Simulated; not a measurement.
Kinetic energies: the exact non-interacting value of the Kohn-Sham orbitals and orbital-free approximations, as 100 (|E| - |E exact|)/|E exact|, negative where the magnitude is too small. Species: S9+ [He] 2s2 2p3; No [Rn] 5f14 7s2. Calculated with a radial shooting solver on a logarithmic mesh with Libxc functionals: non-relativistic Kohn-Sham, exchange-only PBE, spin-polarised, spherical densities, point nucleus. Every spin shell is full or empty, so the densities are truly spherical. Functionals are evaluated on that one density, not self-consistently.

| functional | S9+ | No |
|---|---|---|
| exact (hartree) | 351.229 | 32788.0 |
| Thomas-Fermi | -8.26 | -4.26 |
| von Weizsacker | -28.54 | -67.39 |
| TF + vW | +63.20 | +28.35 |
| TF + vW/9 | -0.32 | -0.63 |
| TF + vW/5 | +6.03 | +2.26 |
| LC94 | +0.07 | +0.04 |
| APBEK | +0.13 | +0.06 |
| revAPBEK | +0.65 | +0.18 |
| Pearson | -2.60 | -0.76 |
| LKT | +38.66 | +14.53 |
| DePristo-Kress | -0.45 | -0.20 |
| Ernzerhof | +0.95 | -0.45 |

Run times: of two timed runs behind this, the shorter took 0.13 s of wall time and the longer 0.51 s, on one thread (processor not recorded).
